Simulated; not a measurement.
Reactions of FH3OSiSn, SMILES `[F][Sn][O][SiH3]`.

Isolated molecules relaxed with PBE0-D4/def2-TZVP; ΔE leaves out vibrations. CBS: MP2 limit from def2 TZ/QZ plus the TZ coupled-cluster correction, frozen cores. This one scheme is used for every species, atoms too. DFT in def2-TZVPP. Open shells (•) are unrestricted, without spin–orbit coupling. Spin–orbit coupling would lower the free atoms: a little for F, O, Si; strongly for Sn. def2 core potentials past Kr. Bonds to Br, In, Sn are less sure, by a few kJ/mol each and by 10 to 20 or more in all where they break to atoms, as the def2 sets lack core-valence functions. Scalar relativity is left out up to krypton. One conformer a species, not always the lowest.

```csv
reaction,B2PLYP (kcal/mol),ωB97X-V (kcal/mol),MP2/CBS(def2) (kcal/mol),CCSD(T)/CBS(def2) (kcal/mol)
`[F][Sn][O][SiH3]` + `[OH][In]([Cl])[Br]` → `[F][Sn][Br]` + `[OH][In]([Cl])[O][SiH3]`,9.7,10.0,9.4,9.2
`[F][Sn][O][SiH3]` + H₂O → `[OH][Sn][O][SiH3]` + H–F,9.8,10.4,8.3,9.0
`[F][Sn][O][SiH3]` + `N=C=C(O)F` → `OC(F)=C=N[SiH3]` + `[OH][Sn][F]`,14.7,15.2,14.2,15.2
`[F][Sn][O][SiH3]` + NH₃ → `[NH2][Sn][O][SiH3]` + H–F,18.3,18.8,15.7,16.2
`[F][Sn][O][SiH3]` → `[OH][Sn][F]` + `[SiH2]`,82.7,85.4,88.4,83.1
`[F][Sn][O][SiH3]` + HCl → `[SiH3][O][Sn][Cl]` + H–F,-5.4,-4.8,-8.3,-7.0
`[F][Sn][O][SiH3]` → F• + 3 H• + O• + Si• + Sn•,552.9,563.5,578.1,565.7
`[F][Sn][O][SiH3]` + `NB(O)Cl` → `NB(Cl)O[SiH3]` + `[OH][Sn][F]`,7.5,7.6,7.5,7.3
`[F][Sn][O][SiH3]` + HBr → `[F][Sn][Br]` + `O[SiH3]`,-12.7,-12.1,-12.8,-12.2
`[F][Sn][O][SiH3]` + H–F → `[F][Sn][F]` + `O[SiH3]`,-4.8,-5.3,-1.9,-2.6
```

Largest T1 diagnostic: 0.018, for `[OH][Sn][F]`.

Wall times of runs on species here (2 to 10 atoms): PBE0-D4/def2-TZVPP single point (20 runs), 0.15 to 6.5 s each; wB97X-V/def2-TZVPP single point (20 runs), 0.4 to 22 s each; PBE0-D4/def2-TZVP relaxation (20 runs), 0.65 s to 3.7 min each; PBE0-D4/def2-TZVP vibrational analysis (18 runs), 0.8 s to 4.5 min each. They ran on 2 to 4 threads of various AMD EPYC and Arm Neoverse processors (where recorded). Some hosts were shared with other jobs. The program was a development build.
